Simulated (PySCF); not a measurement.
Stepwise substitution at one centre (Ge F-OCH3). All species are isolated molecules in the gas phase. One relaxed conformer stands for each flexible species; it need not be the lowest. Strings in code marks are SMILES.

Computed with PySCF with B3LYP-D3(BJ)/def2-TZVP // B3LYP-D3(BJ)/def2-SVP. All candidates: neutral, multiplicity 1. B3LYP has the VWN-RPA correlation part, as in Gaussian. Excitations are Tamm–Dancoff values on a coarser integration grid. The basis has no diffuse functions, so Rydberg states are missing or too high.

* **LUMO**: -0.50 eV
* **brightest of the four lowest singlets (TDA)**: 7.35 eV
* **HOMO**: -8.17 eV

Q: Identify which member has these values.
(A) `C[O][Ge]([F])([O]C)[O]C`
(B) `C[O][Ge]([F])([F])[O]C` (C–O–Ge–F torsion 170°, F–Ge–O–C torsion 67°)
(C) `[F][Ge]([F])([F])[F]`
(D) `C[O][Ge]([F])([F])[F]`

A: A, `C[O][Ge]([F])([O]C)[O]C`. The others give `C[O][Ge]([F])([F])[O]C` (C–O–Ge–F torsion 170°, F–Ge–O–C torsion 67°): -1.02 eV, 7.15 eV, -8.57 eV; `[F][Ge]([F])([F])[F]`: -2.40 eV, 9.17 eV, -12.35 eV; `C[O][Ge]([F])([F])[F]`: -1.63 eV, 7.14 eV, -9.13 eV
